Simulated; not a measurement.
This geometry of CH₆AlB₂Cl (11 atoms, charge 0, multiplicity 1) is a first-order saddle point.

The calculation used RKS PBE-D4/6-31G.

```xyz
11
Properties=species:S:1:pos:R:3
B -0.817 2.267 1.160
Al -0.451 0.170 1.184
Cl -0.963 -0.626 3.231
B 0.262 -1.327 -0.227
C 0.746 -1.008 -1.679
H 0.031 3.073 1.467
H -1.889 2.732 0.847
H 0.334 -2.472 0.162
H 1.861 -1.044 -1.628
H 0.476 -0.022 -2.091
H 0.476 -1.800 -2.405
```

(1) Which two structures does it join? (They come from a converged band through this point; their orientation in space is the band's.)

(2) How far does it lie above each of them?

Answers

(1) No bond is made or broken. The dihedral Cl3–Al2–B4–H8 goes from -92 to 94°.

Image 0:

```xyz
11
Properties=species:S:1:pos:R:3
B 0.103 2.393 1.608
Al -0.315 0.384 1.038
Cl -2.122 -0.369 2.170
B 0.486 -1.116 -0.271
C 0.058 -1.340 -1.761
H 0.839 2.657 2.529
H -0.388 3.338 1.036
H 1.365 -1.828 0.170
H 0.880 -0.902 -2.375
H -0.878 -0.861 -2.087
H 0.037 -2.412 -2.037
```

Image 8:

```xyz
11
Properties=species:S:1:pos:R:3
B -0.523 2.726 0.918
Al -0.784 0.672 0.416
Cl -2.411 -0.231 1.704
B 0.027 -0.763 -0.957
C 1.107 -1.838 -0.597
H 0.253 3.087 1.771
H -1.151 3.601 0.368
H -0.449 -0.798 -2.073
H 0.513 -2.759 -0.379
H 1.724 -1.646 0.297
H 1.759 -2.109 -1.448
```

(2) 0.097 eV above the first and 0.103 eV above the second. This is the barrier of this one path; another mechanism may lie lower. Limits of this set-up: no polarisation functions.

The run took 4 min on 1 thread of Arm Neoverse V2, on a shared host, peak memory 0.24 GiB.
